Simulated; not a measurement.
Q: Coherent X-ray form factor from a spherical all-electron density. Calculated with a radial shooting solver on a logarithmic mesh with Libxc functionals: Dirac Kohn-Sham, BLYP, spin-unpolarised, spherical densities, finite nucleus; Fermi nuclear charge, rms radius of each element as measured or else 0.836 A^(1/3) + 0.57 fm.

sin(theta)/lambda (1/angstrom)  f0 (electrons)
0.05                                    80.626
0.1                                     79.528
0.15                                    77.782
0.2                                     75.496
0.25                                    72.804
0.3                                     69.844
0.4                                     63.619
0.5                                     57.602
0.6                                     52.194
0.8                                     43.457
1                                       36.912
1.25                                    30.635
1.5                                     25.660
2                                       18.660

The species is in the configuration that NIST lists as its ground one. Which atom or ion scatters so?

A: The americium ion Am14+, [Hg] 6p1. Extrapolating in s^2 from the first two rows gives f0(0) = 81.0, near the electron count 81; among species with that count, the fall with angle is slower the higher Z, and the table is that of Z = 95.

The run behind this needed 0.2 s of wall time on one thread (processor not recorded).
